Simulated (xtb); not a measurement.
Sb(Me)2(TeH) (C₂H₇SbTe), SMILES [CH3][Sb]([CH3])[TeH]. All values are semi-empirical tight-binding results from xtb (GFN2-xTB unless named), good for trends rather than for accurate numbers. Geometry optimised at GFN2-xTB. The structure was generated by enumeration; whether it is a known compound was not checked.

For metal compounds this method's bond lengths and energies can be far off.

The orbital gap is 3.83 eV and the zero-point energy is 48.9 kcal/mol. The G − E(el) at 298.15 K (modified RRHO) comes out as 26.4 kcal/mol.
